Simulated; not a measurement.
Trial structure: Si(OH)4, start shape: square planar.

```xyz
9

Si     0.0000     0.0000     0.0000
O      1.8204     0.0000     0.0000
H      2.2303     0.0000     0.8791
O      0.0000     1.8204     0.0000
H      0.0000     2.2303    -0.8791
O     -1.8204     0.0000     0.0000
H     -2.2303     0.0000    -0.8791
O      0.0000    -1.8204     0.0000
H      0.0000    -2.2303     0.8791
```
Charge 0, spin multiplicity 1.

Calculation: PBE0/def2-TZVP, restricted.

After 14 energy evaluations the energy has fallen by 59.0 kcal/mol and the intended bonds are there, in a shape that is square planar. The end point (D2h): first-order saddle, 251i cm⁻¹. The lowest imaginary mode moves mainly H3, H5, H7, H9.
Followed downhill from there, the structure relaxes by a further 60.0 kcal/mol and now the bonds are those of the previous point, in a shape that is four-coordinate with largest angles of 113° and 113° (now against before: O–Si 1.63 against 1.67 Å; sorted bond angles differing by up to 67°). The end point (D2d): not proven a minimum (small imaginary modes left: 15i cm⁻¹).

Final geometry:
Distances (Å): Si1–O2 1.632, Si1–O4 1.632, Si1–O6 1.632, Si1–O8 1.632, O2–H3 0.958, O4–H5 0.958, O6–H7 0.958, O8–H9 0.958; angles (°): O2–Si1–O4 113.4, O2–Si1–O6 113.4, O2–Si1–O8 101.9, O4–Si1–O6 101.9, O4–Si1–O8 113.4, O6–Si1–O8 113.4, Si1–O2–H3 116.2, Si1–O4–H5 116.2, Si1–O6–H7 116.2, Si1–O8–H9 116.2.

Another start of this set ends 2.03 kcal/mol lower at this level (tetrahedral; that end against this one: another conformation, H–O–Si–O torsions 37/81° against 58°; S4). Bonds are judged by distance (1.2 times the sum of covalent radii, 1.32 for bridging hydrogen, 1.5 where pieces are held stiffly; atoms across a flat four-ring of two O, N, S or halogen bridges, and doubly bridged s-block atoms, are not joined).
